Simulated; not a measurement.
Reactions of C$_{2}$H$_{8}$OSeSi (`CO[SiH](C)[SeH]`).

Isolated molecules relaxed with PBE0-D4/def2-TZVP; ΔE leaves out vibrations. CBS: MP2 limit from def2 TZ/QZ plus the TZ coupled-cluster correction, frozen cores. This one scheme is used for every species. Functionals use def2-TZVPP. Elements past krypton have def2 core potentials. For Ge, Hf, Se outer-core shells are correlated without core-valence functions, which leaves a few kJ/mol of doubt a bond. Scalar relativity is left out up to krypton. One conformer a species, not always the lowest.

```json
{"reaction": "`CO[SiH](C)[SeH]` + `N=C=CF` → `N=C=C(F)[SeH]` + `CO[SiH2]C`", "PBE0-D4 (kJ/mol)": "114", "CCSD(T)/CBS(def2) (kJ/mol)": "119"}
{"reaction": "`CO[SiH](C)[SeH]` + `CO[SiH](C)F` → `CO[SiH](F)[SeH]` + `CO[SiH](C)C`", "PBE0-D4 (kJ/mol)": "20", "CCSD(T)/CBS(def2) (kJ/mol)": "20"}
{"reaction": "`CO[SiH](C)[SeH]` + `F[SiH3]` → `F[SiH2][SeH]` + `CO[SiH2]C`", "PBE0-D4 (kJ/mol)": "10", "CCSD(T)/CBS(def2) (kJ/mol)": "11"}
{"reaction": "`CO[SiH](C)[SeH]` + `[SH][Hf]([Cl])([Cl])[Cl]` → `C[SiH](S)[SeH]` + `C[O][Hf]([Cl])([Cl])[Cl]`", "PBE0-D4 (kJ/mol)": "-26", "CCSD(T)/CBS(def2) (kJ/mol)": "-23"}
{"reaction": "`CO[SiH](C)[SeH]` + `C#C[SiH](F)F` → `C#C[SiH](C)OC` + `F[SiH](F)[SeH]`", "PBE0-D4 (kJ/mol)": "7", "CCSD(T)/CBS(def2) (kJ/mol)": "9"}
{"reaction": "`CO[SiH](C)[SeH]` + `BO` → `CO[SiH](C)O` + `B[SeH]`", "PBE0-D4 (kJ/mol)": "18", "CCSD(T)/CBS(def2) (kJ/mol)": "12"}
{"reaction": "`CO[SiH](C)[SeH]` + `C[SiH](O)S` → `C[SiH](S)[SeH]` + `CO[SiH](C)O`", "PBE0-D4 (kJ/mol)": "2", "CCSD(T)/CBS(def2) (kJ/mol)": "1"}
{"reaction": "`CO[SiH](C)[SeH]` + H₂Se → `C[SeH]` + `CO[SiH2][SeH]`", "PBE0-D4 (kJ/mol)": "67", "CCSD(T)/CBS(def2) (kJ/mol)": "66"}
{"reaction": "`CO[SiH](C)[SeH]` + `Cl[CH2][GeH3]` → `Cl[CH2][GeH2][SeH]` + `CO[SiH2]C`", "PBE0-D4 (kJ/mol)": "19", "CCSD(T)/CBS(def2) (kJ/mol)": "20"}
```

Largest T1 diagnostic: 0.014, for `[SH][Hf]([Cl])([Cl])[Cl]`.

Wall times of runs on species here (3 to 15 atoms): PBE0-D4/def2-TZVPP single point (24 runs), 0.55 to 13 s each on 2 to 4 threads, plus one NVIDIA H100 GPU for 3 of the runs; PBE0-D4/def2-TZVP vibrational analysis (18 runs), 4.5 s to 3.8 min each on 2 to 4 threads, plus one NVIDIA H100 GPU for one of the runs. They ran on various AMD EPYC, Arm Neoverse and Intel Xeon processors (where recorded). Some hosts and some GPUs were shared, so the times are rough. The program was a development build.
